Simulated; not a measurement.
Reactions of CH7BOSi, SMILES `BC[SiH2]O`.

Calculated with an electronic-structure code (gas phase, PBE0-D4/def2-TZVP geometries, no zero-point term in ΔE). CCSD(T)/CBS adds triple-zeta CCSD(T) − MP2 to the extrapolated MP2 energy (def2 sets, frozen cores). This one scheme is used for every species. Functionals use def2-TZVPP. Triplets are unrestricted, without spin–orbit coupling. One conformer a species, not always the lowest. Close contacts that the SMILES don't draw, and that count in the energies: O···B 1.68 Å in `BCO`.

```tsv
reaction	CCSD(T)/CBS(def2) (kJ/mol)
`BC[SiH2]O` → `CB[SiH2]O`	43
`BC[SiH2]O` → `BCO` + `[SiH2]`	443
`BC[SiH2]O` + `[NH2][AlH2]` → `BC[SiH2][NH][AlH2]` + H₂O	30
`BC[SiH2]O` + `FBF` → `O[SiH2]B(F)F` + `BC`	50
`BC[SiH2]O` + H₂ → `BC` + `O[SiH3]`	1
`BC[SiH2]O` + `C=C=N` → `BC[SiH2]N=C=C` + H₂O	?
`BC[SiH2]O` + H₂ → `BC[SiH3]` + H₂O	?
`BC[SiH2]O` → `[CH2]` (triplet) + `B[SiH2]O`	529
`BC[SiH2]O` + `OB(S)Cl` → `BSB(O)Cl` + `C[SiH2]O`	?
`BC[SiH2]O` + `CCN[SiH3]` → `BCN[SiH3]` + `CC[SiH2]O`	37
```

Problem. Fill in the missing values. (An estimate is asked.)

Solution. Computed: `BC[SiH2]O` + `C=C=N` → `BC[SiH2]N=C=C` + H₂O: +20.6 kJ/mol; `BC[SiH2]O` + H₂ → `BC[SiH3]` + H₂O: +68.4 kJ/mol; `BC[SiH2]O` + `OB(S)Cl` → `BSB(O)Cl` + `C[SiH2]O`: -57.5 kJ/mol.

Largest T1 diagnostic: 0.015, for `C=C=N`.

Wall-clock times of runs on species here (2 to 14 atoms): PBE0-D4/def2-TZVPP single point (23 runs), 0.05 to 10 s each; PBE0-D4/def2-TZVP vibrational analysis (21 runs), 0.15 s to 5 min each. They ran on 2 to 4 threads of various AMD EPYC, Arm Neoverse and Intel Xeon processors (where recorded). Some hosts were shared, and the program was a development build.
